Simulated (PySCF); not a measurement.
Isomers of C5H13OPSi, one GFN2-xTB conformer each. Single-point energies are computed at PBE0/pcSseg-1 (PySCF, gas phase, no added dispersion term), electronic only.

Task: Rank them by PBE0/pcSseg-1 energy, lowest first (kcal/mol).
A. `[CH3:1][CH2:2]/[CH:3]=[CH:4]/[CH2:5][O:6][SiH2:7][PH2:8]` with C1–C2–C3–C4 0°, C3–C4–C5–O6 120°, C4–C5–O6–Si7 166°, C5–O6–Si7–P8 177°, O6–Si7–P8–H 176° and 83°
B. `[CH3:1][Si@H:2]1[CH2:3][CH2:4][P@H:5](=[O:6])[CH2:7][CH2:8]1` with C1–Si2–C3–C4 173°, Si2–C3–C4–P5 -58°, C3–C4–P5–O6 -173°, C4–P5–C7–C8 -59°
C. `[CH3:1][P@@:2]1(=[O:3])[CH2:4][CH2:5][CH2:6][C@@H:7]1[SiH3:8]` with C1–P2–C4–C5 103°, P2–C4–C5–C6 33°, C4–C5–C6–C7 -52°, C5–C6–C7–Si8 165°
D. `[CH3:1][O:2][SiH:3]1[CH2:4][CH2:5][PH:6][CH2:7][CH2:8]1` with C1–O2–Si3–C4 -178°, O2–Si3–C4–C5 75°, Si3–C4–C5–P6 59°, C4–C5–P6–C7 -62°, C5–P6–C7–C8 63°
E. `[CH3:1][SiH2:2][P:3]1[CH2:4][CH2:5][O:6][CH2:7][CH2:8]1` with C1–Si2–P3–C4 170°, Si2–P3–C4–C5 -157°, P3–C4–C5–O6 65°, C4–C5–O6–C7 -66°, C5–O6–C7–C8 66°
F. `[O:1]=[P@@H:2]1[CH2:3][CH2:4][CH2:5][CH2:6][C@@H:7]1[SiH3:8]` with O1–P2–C3–C4 -176°, P2–C3–C4–C5 56°, C3–C4–C5–C6 -65°, C4–C5–C6–C7 67°
G. `[CH2:1]=[CH:2][CH2:3][P@@:4]([CH3:5])(=[O:6])[CH2:7][SiH3:8]` with C1–C2–C3–P4 98°, C2–C3–P4–C5 52°, C3–P4–C7–Si8 174°
H. `[SiH3:1][CH2:2][P:3]1[CH2:4][CH2:5][O:6][CH2:7][CH2:8]1` with Si1–C2–P3–C4 -170°, C2–P3–C4–C5 156°, P3–C4–C5–O6 -65°, C4–C5–O6–C7 66°, C5–O6–C7–C8 -66°
I. `[CH3:1][O:2][CH2:3][P:4]([SiH3:5])[CH:6]1[CH2:7][CH2:8]1` with C1–O2–C3–P4 176°, O2–C3–P4–Si5 -34°, C3–P4–C6–C7 106°
J. `[CH3:1][P:2]1(=[O:3])[CH2:4][CH2:5][SiH2:6][CH2:7][CH2:8]1` with C1–P2–C4–C5 180°, P2–C4–C5–Si6 -62°, C4–C5–Si6–C7 53°, C5–Si6–C7–C8 -53°

Result: J (0.0), B (1.4), D (4.8), C (8.1), F (15.5), E (26.5), G (26.7), A (30.2), H (36.8), I (62.6).

As drawn, the lowest has an Si–C bond and a P=O bond, which the highest lacks; the highest has a three-membered ring, which the lowest lacks. Neighbours under 2.5 kcal/mol apart (CP1(=O)CC[SiH2]CC1 and C[Si@H]1CC[P@H](=O)CC1; C[SiH2]P1CCOCC1 and C=CC[P@@](C)(=O)C[SiH3]) can change places with a better method, another conformer or zero-point energy. GFN2-xTB itself gives, in the same order: 9.5, 14.3, 26.4, 2.8, 0.0, 49.7, 30.1, 32.6, 49.8, 66.5. GFN2-xTB puts O=[P@@H]1CCCC[C@@H]1[SiH3] lowest instead; measured from each level's own lowest isomer, the values differ by up to 23.2 kcal/mol (C[SiH2]P1CCOCC1: 49.7 against 26.5).

Task: Which frontier levels, dipoles and rotational constants go with these structures?

Result: 
```json
{"SMILES": "CP1(=O)CC[SiH2]CC1", "HOMO (eV, PBE0/pcSseg-1)": "-7.39", "LUMO (eV)": "0.78", "dipole (D)": "3.50", "A, B, C (MHz)": "2366, 1136, 980.6"}
{"SMILES": "C[Si@H]1CC[P@H](=O)CC1", "HOMO (eV, PBE0/pcSseg-1)": "-7.35", "LUMO (eV)": "0.80", "dipole (D)": "4.68", "A, B, C (MHz)": "2951, 908.6, 751.2"}
{"SMILES": "CO[SiH]1CCPCC1", "HOMO (eV, PBE0/pcSseg-1)": "-6.60", "LUMO (eV)": "0.96", "dipole (D)": "2.06", "A, B, C (MHz)": "2346, 969.3, 846.2"}
{"SMILES": "C[P@@]1(=O)CCC[C@@H]1[SiH3]", "HOMO (eV, PBE0/pcSseg-1)": "-7.42", "LUMO (eV)": "0.65", "dipole (D)": "4.15", "A, B, C (MHz)": "1776, 1320, 966.1"}
{"SMILES": "O=[P@@H]1CCCC[C@@H]1[SiH3]", "HOMO (eV, PBE0/pcSseg-1)": "-7.48", "LUMO (eV)": "0.63", "dipole (D)": "4.40", "A, B, C (MHz)": "1643, 1484, 986.5"}
{"SMILES": "C[SiH2]P1CCOCC1", "HOMO (eV, PBE0/pcSseg-1)": "-6.66", "LUMO (eV)": "0.30", "dipole (D)": "0.90", "A, B, C (MHz)": "3033, 820.8, 717.0"}
{"SMILES": "C=CC[P@@](C)(=O)C[SiH3]", "HOMO (eV, PBE0/pcSseg-1)": "-7.19", "LUMO (eV)": "-0.22", "dipole (D)": "3.80", "A, B, C (MHz)": "1926, 936.2, 782.1"}
{"SMILES": "CC/C=C/CO[SiH2]P", "HOMO (eV, PBE0/pcSseg-1)": "-7.37", "LUMO (eV)": "0.08", "dipole (D)": "1.83", "A, B, C (MHz)": "3042, 443.4, 406.7"}
{"SMILES": "[SiH3]CP1CCOCC1", "HOMO (eV, PBE0/pcSseg-1)": "-6.73", "LUMO (eV)": "0.58", "dipole (D)": "0.84", "A, B, C (MHz)": "3271, 767.8, 673.3"}
{"SMILES": "COCP([SiH3])C1CC1", "HOMO (eV, PBE0/pcSseg-1)": "-6.72", "LUMO (eV)": "0.61", "dipole (D)": "2.39", "A, B, C (MHz)": "1874, 991.9, 784.4"}
```

Time and hardware: 10 timed runs behind this (PBE0/pcSseg-1 NMR shielding; inputs of 21 atoms) took 39 s to 1.9 min of wall time each (median 47 s), on one thread of various Arm Neoverse and Intel Xeon processors (where recorded). Some hosts were shared with other jobs, which can slow a run.
